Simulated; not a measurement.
Values are calculated unless marked as measured or tabulated.
Species: the rubidium ion Rb+. Configuration: [Ar] 3d10 4s1 4p6 5p1 (not the ground configuration).

Code: a radial shooting solver on a logarithmic mesh with Libxc functionals. Model: Dirac Kohn-Sham, Wu-Cohen GGA, spin-unpolarised, spherical densities, point nucleus; open shells are shared between the two j in proportion to 2j + 1.

Energy parts (eV):
| part | energy |
|---|---|
| total | -81073.788 |
| kinetic | 83382.052 |
| electron-nucleus | -195271.591 |
| Hartree | 33529.717 |
| exchange-correlation | -2713.966 |

Orbitals (lengths in bohr, moments of r in powers of bohr; r(max) is where P^2 peaks; r(90%) holds 90 % of the orbital's charge):
1s1/2: occ. 2; eigenvalue (eV) -15040.75; <1/r> 37.87; r(90%) 0.0721; r(max) 0.02629; <r^2> 0.002188
2s1/2: occ. 2; eigenvalue (eV) -2022.148; <1/r> 8.500; r(90%) 0.275; r(max) 0.1497; <r^2> 0.03725
2p1/2: occ. 2; eigenvalue (eV) -1836.066; <1/r> 8.473; r(90%) 0.249; r(max) 0.1173; <r^2> 0.02846
2p3/2: occ. 4; eigenvalue (eV) -1775.270; <1/r> 8.161; r(90%) 0.255; r(max) 0.1207; <r^2> 0.02988
3s1/2: occ. 2; eigenvalue (eV) -312.8827; <1/r> 2.823; r(90%) 0.758; r(max) 0.4511; <r^2> 0.2995
3p1/2: occ. 2; eigenvalue (eV) -246.1848; <1/r> 2.712; r(90%) 0.779; r(max) 0.4405; <r^2> 0.3060
3p3/2: occ. 4; eigenvalue (eV) -237.0393; <1/r> 2.637; r(90%) 0.794; r(max) 0.4494; <r^2> 0.3185
3d3/2: occ. 4; eigenvalue (eV) -120.1492; <1/r> 2.404; r(90%) 0.851; r(max) 0.3912; <r^2> 0.3341
3d5/2: occ. 6; eigenvalue (eV) -118.5950; <1/r> 2.385; r(90%) 0.857; r(max) 0.3939; <r^2> 0.3388
4s1/2: occ. 1; eigenvalue (eV) -45.1281; <1/r> 0.9478; r(90%) 2.08; r(max) 1.245; <r^2> 2.281
4p1/2: occ. 2; eigenvalue (eV) -29.0922; <1/r> 0.8246; r(90%) 2.40; r(max) 1.375; <r^2> 2.977
4p3/2: occ. 4; eigenvalue (eV) -28.0923; <1/r> 0.8061; r(90%) 2.45; r(max) 1.402; <r^2> 3.094
5p1/2: occ. 0.333333; eigenvalue (eV) -5.9419; <1/r> 0.2539; r(90%) 7.13; r(max) 4.494; <r^2> 27.44
5p3/2: occ. 0.666667; eigenvalue (eV) -5.8471; <1/r> 0.2502; r(90%) 7.22; r(max) 4.560; <r^2> 28.15

The highest occupied level is 5p3/2 at -5.847 eV. Summed over all electrons, <r^2> = 54.64 bohr^2, which gives a Langevin (diamagnetic) susceptibility term of -43.3 x 10^-6 cm^3/mol.

The run behind this took 0.18 s of wall time on one thread (processor not recorded).
